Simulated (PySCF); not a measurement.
## Computed structure and properties of Ac(CN)3

System: Ac(CN)3 (singlet); start: displaced along the imaginary mode (C3v). Method: PySCF 2.14.0, RKS PBE, Ac Stuttgart RSC 1997 with ECP60, C def2-SVP, N def2-SVP; non-relativistic Hamiltonian with scalar-relativistic core potentials where named; density fitting; no spin-orbit coupling.

Input of the relaxation:

```python
mol = gto.M(atom='''
Ac     0.00000     0.00000     0.04892
C      2.55662     0.00000    -0.25000
N      3.73776     0.00001    -0.05016
C     -1.27831     2.21409    -0.25000
N     -1.86888     3.23699    -0.05016
C     -1.27831    -2.21410    -0.25000
N     -1.86887    -3.23700    -0.05016''',
    basis={'Ac': 'Stuttgart RSC 1997', 'C': 'def2-SVP', 'N': 'def2-SVP'},
    ecp={'Ac': 'Stuttgart RSC 1997'},
    charge=0, spin=0)
mf = dft.RKS(mol, xc='PBE')
mf.grids.atom_grid = (50, 194)  # f atoms: unpruned, at least (60, 302)
mf = mf.density_fit()  # fitting sets: Ac AutoAux, C def2-universal-JKFIT, N def2-universal-JKFIT
mf.conv_tol = 1e-08; mf.max_cycle = 55
mf.kernel(dm0)  # dm0: converged density of the start geometry
# quasi-Newton relaxation in Cartesian coordinates to a largest gradient under 0.00045 Eh/bohr, steps kept in the point group
```

Run from Python with OMP_NUM_THREADS=4; the lines above give its settings. Where DIIS fails, smearing, a level shift and second-order steps follow.
It took 2 min on 4 threads of Arm Neoverse V1 (shared host), from the converged density of the start.

Course of the relaxation:

```
step  energy above end (eV)  largest force component within the symmetry (eV/Å)
   0                 0.1110                                               1.679
   1                 0.0905                                               1.774
   2                 0.0439                                               0.127
   3                 0.0317                                               0.481
   4                 0.0163                                               0.557
   5                 0.0051                                               0.056
   6                 0.0038                                               0.128
   7                 0.0034                                               0.033
   8                 0.0032                                               0.034
   9                 0.0023                                               0.113
  10                 0.0015                                               0.165
  11                 0.0003                                               0.080
  12                 0.0000                                               0.018
  13                 0.0000                                               0.035
  14                 0.0000                                               0.020
```

Relaxed geometry (C3v):

```xyz
7

Ac    0.0000    0.0000    0.6189
C     2.4109    0.0000   -0.1696
N     3.5822    0.0000   -0.3205
C    -1.2055    2.0879   -0.1696
N    -1.7911    3.1023   -0.3205
C    -1.2054   -2.0879   -0.1696
N    -1.7911   -3.1023   -0.3205
```

```csv
contact,Å
Ac1–C2 (CN),2.537
Ac1–C4 (CN),2.537
Ac1–C6 (CN),2.537
```

On the finer grid (75, 302):

* HOMO: -7.84 eV
* LUMO: -3.93 eV
* Dipole about the centre of mass: 6.53 D
* Set of Mulliken populations of Ac1 outside the core potential: s 4.39, p 12.08, d 11.15, f 0.34
* D3(BJ) dispersion energy (not in the energies): -0.173 eV

| atom | Mulliken (e) | Löwdin (e) | spin (e) |
| --- | --- | --- | --- |
| Ac1 | 1.05 | 0.47 | 0.00 |
| C2 | -0.26 | -0.18 | 0.00 |
| N3 | -0.09 | 0.02 | 0.00 |
| C4 | -0.26 | -0.18 | 0.00 |
| N5 | -0.09 | 0.02 | 0.00 |
| C6 | -0.26 | -0.18 | 0.00 |
| N7 | -0.09 | 0.02 | 0.00 |

On the grid (50, 194), as all that follows. Harmonic modes: a minimum within the noise of the softest modes; lowest 34 cm⁻¹ (negative: unstable), highest 2163 cm⁻¹, zero-point energy 0.517 eV.

Taking off one CN (charge -1, singlet; the rest: singlet) in vacuum, both parts rigid, costs 8.30 eV; the small basis without counterpoise inflates it. Most of it is the attraction of opposite charges; other ways to part are cheaper, and one spin state was tried for the rest.

Rigid scan of CN along the line from its metal:

distance to C2 (Å), energy (eV) and a bar:
```
     2.24      0.564 ######
     2.34      0.222 ##
     2.44      0.049 #
     2.54      0.000 
     2.64      0.041 
     2.74      0.145 ##
     2.94      0.470 #####
     3.24      1.077 ############
     3.64      1.873 #####################
     4.14      2.685 ##############################
```

One start shape was tried, so this needn't be the lowest isomer.
